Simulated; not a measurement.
Relaxation of a periodic cell of 17 atoms, Si₁₆F (host Si, host structure diamond, interstitial F), to a largest force component of 0.03 eV/Å in at most 60 steps.

Level of theory: DFT LDA, scalar-relativistic, plane waves, PAW. Settings: PAW set soft_1, cutoff 420 eV, k mesh 2x2x2, gaussian smearing 0.02 eV, spin collinear.

```xyz
17
Lattice="0.0000 5.4300 5.4300 5.4300 0.0000 5.4300 5.4300 5.4300 0.0000" Properties=species:S:1:pos:R:3
Si 0.000 0.000 0.000
Si 1.357 1.357 1.357
Si 2.715 2.715 0.000
Si 4.072 4.072 1.357
Si 2.715 0.000 2.715
Si 4.072 1.357 4.072
Si 5.430 2.715 2.715
Si 6.787 4.072 4.072
Si 0.000 2.715 2.715
Si 1.357 4.072 4.072
Si 2.715 5.430 2.715
Si 4.072 6.787 4.072
Si 2.715 2.715 5.430
Si 4.072 4.072 6.787
Si 5.430 5.430 5.430
Si 6.787 6.787 6.787
F 6.744 4.065 6.794
```

Where does it end, and by what steps?

It converged. Limits of this set-up: coarse k mesh, PAW files made for another functional. After 8 steps the energy has fallen by 0.110 eV; Si9 moved furthest, 0.28 Å. Joined: Si9–F17.

| step | energy less start (eV) | largest force component (eV/Å) | accepted |
| --- | --- | --- | --- |
| 0 | 0.0000 | 0.278 | yes |
| 1 | -0.0177 | 0.096 | yes |
| 2 | -0.0214 | 0.076 | yes |
| 3 | -0.0292 | 0.106 | yes |
| 4 | -0.0535 | 0.356 | yes |
| 5 | -0.1005 | 0.223 | yes |
| 6 | -0.1019 | 0.186 | yes |
| 7 | -0.1079 | 0.073 | yes |
| 8 | -0.1101 | 0.022 | yes |

```xyz
17
Lattice="0.0000 5.4300 5.4300 5.4300 0.0000 5.4300 5.4300 5.4300 0.0000" Properties=species:S:1:pos:R:3
Si -0.022 -0.029 0.029
Si 1.384 1.285 1.329
Si 2.750 2.678 -0.037
Si 4.052 4.056 1.374
Si 2.684 -0.029 2.735
Si 4.059 1.346 4.084
Si 5.419 2.706 2.724
Si 6.769 4.056 4.091
Si 0.159 2.876 2.554
Si 1.384 4.101 4.145
Si 2.750 5.467 2.752
Si 4.163 6.880 3.980
Si 2.684 2.695 5.459
Si 3.998 4.101 6.759
Si 5.391 5.467 5.393
Si 6.770 6.769 6.803
F 6.650 3.937 6.923
```

Whether the end is a true minimum wasn't checked by a vibrational analysis.

Run time: 64 s on 2 threads of Arm Neoverse V1, on a shared host, peak memory 0.64 GiB.
